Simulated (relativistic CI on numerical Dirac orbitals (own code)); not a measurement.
**Calculated levels, Pa⁸⁴⁺**

Method of calculation: Dirac-Coulomb-Breit CI, KLI orbitals optimised for each configuration, model QED (radiative potential, 1s self-energy scaled to tabulated hydrogen-like ionisation energies), unscaled Slater integrals (own radial code, finite nucleus).

CI space (outside the closed core 1s2): 2s2 2p3, 2s 2p4, 2p5, 2s2 2p2 3s, 2s2 2p2 3p, 2p4 3s, 2s2 2p2 3d, 2p4 3p, 2p4 3d, 2s 2p3 3s, 2s 2p3 3p, 2s 2p3 3d, 2s2 2p2 4s, 2s2 2p2 4p, 2s2 2p2 4d, 2s2 2p2 4f, 2s2 2p 3s2, 2s2 2p 3s 3p, 2s2 2p 3s 3d, 2s2 2p2 5s, 2s2 2p 3p2, 2s2 2p2 5p, 2s2 2p2 5d, 2s2 2p2 5f, 2s2 2p2 5g, 2s 2p3 4s, 2s2 2p 3p 3d, 2s 2p3 4p, 2s 2p3 4d, 2s 2p2 3s2, 2s2 2p 3d2, 2s 2p3 4f, 2s 2p2 3s 3p, 2s 2p2 3s 3d, 2s 2p2 3p2, 2s 2p2 3p 3d. Levels of other configurations are missing.

The lowest level is 2s2 2p3 2P°_3/2, with 49 % of that term; Hund's rules for 2s2 2p3 give 4S° with J = 3/2, of which the calculation keeps J, while another term leads.

```tsv
No.	Configuration	Term	J	E (eV)	%	Landé g
1	2s2 2p3	2P°	3/2	0.0	49	1.285
2	2s2 2p3	4S°	3/2	3738.1	56	1.416
3	2s2 2p3	2D°	5/2	3759.5	100	1.139
4	2s2 2p3	2P°	1/2	3836.1	100	0.584
5	2s 2p4(3P)	4P	5/2	4231.1	68	1.413
6	2s 2p4(1S)	2S	1/2	4376.0	66	1.940
7	2s 2p4(3P)	2P	3/2	4377.5	54	1.150
8	2s2 2p3	2P°	3/2	7588.6	50	1.272
9	2s 2p4(3P)	4P	3/2	8011.2	87	1.575
10	2s 2p4(1D)	2D	5/2	8055.1	68	1.262
11	2s 2p4(3P)	2P	1/2	8153.6	66	1.313
12	2s 2p4(1D)	2D	3/2	8157.6	57	0.974
13	2p5	2P°	3/2	8702.0	99	1.278
14	2s 2p4(3P)	4P	1/2	11925.1	42	1.884
15	2p5	2P°	1/2	12484.2	100	0.585
16	2p2(3P) 3s	4P	1/2	13212.3	45	1.972
17	2p2(1S) 3p	2P°	1/2	13361.8	47	0.632
18	2p2(1S) 3p	2P°	3/2	14481.4	36	1.311
19	2p2(1S) 3d	2D	3/2	14593.7	44	0.775
20	2p2(1S) 3d	2D	5/2	14868.0	37	1.178
21	2p2(3P) 3s	4P	3/2	16979.4	88	1.634
22	2p2(3P) 3s	2P	1/2	16993.0	67	1.276
23	2p2(1D) 3s	2D	5/2	16997.7	66	1.280
24	2p2(1D) 3s	2D	3/2	17007.8	64	0.924
25	2p2(3P) 3p	4P°	1/2	17125.4	49	1.717
26	2p2(3P) 3p	4D°	3/2	17131.0	54	1.103
27	2p2(1D) 3p	2F°	5/2	17142.4	51	1.015
28	2p2(1D) 3p	2P°	3/2	17209.5	43	1.278
29	2s 2p3(2P°)<3P°> 3s	4P°	5/2	17419.8	49	1.555
30	2s 2p3(2P°)<3P°> 3s	2P°	3/2	17460.5	36	1.386
31	2s 2p3(2P°)<1P°> 3s	2P°	1/2	17550.7	43	0.818
32	2s 2p3(2P°)<1P°> 3s	2P°	3/2	17565.3	40	1.356
33	2s 2p3(2P°)<3P°> 3p	2D	5/2	17581.0	27	1.291
34	2s 2p3(2P°)<3P°> 3p	4P	3/2	17582.4	30	1.616
35	2s 2p3(2P°)<1P°> 3p	2P	1/2	17699.7	37	1.258
36	2s 2p3(2P°)<1P°> 3p	2D	3/2	17700.8	36	0.949
37	2p2(3P) 3p	4D°	5/2	18234.0	51	1.393
38	2p2(3P) 3p	2P°	1/2	18238.8	37	1.543
39	2p2(3P) 3p	2D°	3/2	18243.9	53	1.083
40	2p2(1D) 3p	2F°	7/2	18248.3	66	1.194
41	2p2(3P) 3p	4S°	3/2	18279.6	35	1.412
42	2p2(1D) 3p	2D°	5/2	18288.2	68	1.153
43	2p2(1D) 3p	2P°	1/2	18321.2	88	0.587
44	2p2(3P) 3d	4F	5/2	18366.2	51	0.936
45	2p2(3P) 3d	4F	3/2	18366.6	43	0.912
```

Energies count from the lowest computed level; ° marks odd parity. Percentages are summed over parent terms; the parents shown are those of the largest component, closed shells are left out there, and <> holds an intermediate term.

The mean weight of the leading LS term, summed over parents, in these 45 levels is 57 %, and that of the leading jj configuration (from the same eigenvectors) 100 %, so jj coupling describes them better and the LS labels are nominal.

At this charge energies of transitions that change n are usually good to better than 1 %, and those within a shell (Δn = 0) to a few per cent.

LS names give the leading component of a level, which can be under half, so a name can repeat, a term be missing and a line seem to break the LS rules.

Cost: the run behind this took 2 s of wall time on one thread (processor not recorded).
